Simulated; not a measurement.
Ligand exchange: KCl + C2ClF5 → KF + C2Cl2F4

Species: KCl, singlet; C2ClF5 (chloropentafluoroethane) `FC(F)(F)C(F)(F)Cl`, singlet; KF, singlet; C2Cl2F4 (dichlorotetrafluoroethane) `FC(F)(Cl)C(F)(F)Cl`, singlet. The partners trade Cl for F: K–Cl and C–F bonds give way to K–F and C–Cl.

Shapes, held fixed at every level: PBE0-D4/def2-TZVP. Flexible molecules stand in one conformer, not always the lowest. Programs: an electronic-structure code. The zero-point and thermal change to 298 K, harmonic and unscaled (PBE0-D4/def2-TZVP), is -3.6 kJ/mol.

| level | kind | ΔH(298 K) (kJ/mol) | core time (sum over the molecules) |
| --- | --- | --- | --- |
| HF/def2-TZVPP | Hartree–Fock | +160.9 | – |
| SPW92/def2-TZVPP | LDA | +94.1 | 10 s |
| r2SCAN-D4/def2-TZVPP | meta-GGA | +107.2 | 38 s |
| B3LYP-D4/def2-TZVPP | global hybrid | +99.8 | 47 s |
| PBE0-D4/def2-TZVPP | global hybrid | +107.6 | 31 s |
| wB97M-V/def2-TZVPP | range-separated hybrid | +108.7 | 87 s |
| B2PLYP/def2-TZVPP | double hybrid | +106.2 | 50 s |
| MP2/def2-TZVPP | perturbation theory | +104.4 | – |

MP2/def2-TZVPP gives ΔH(298 K) = +104.4 kJ/mol; the levels span +94.1 to +160.9. The median of the levels is +106.7. No measured value is set beside it here. Outer-core shells of K are correlated in most correlated rows, in sets that cover them unevenly. Core time is wall time times threads, on shared x86 and Arm servers, and rough.

Cost: 32 timed runs behind this (inputs of 2 to 8 atoms) took 0.25 s to 2 min of wall time each (median 3.1 s), on 2 threads of AMD EPYC 7R13 (where recorded), plus one NVIDIA H100 GPU for 3 of the runs. Some hosts and some GPUs were shared, so the times are rough. The program was a development build.
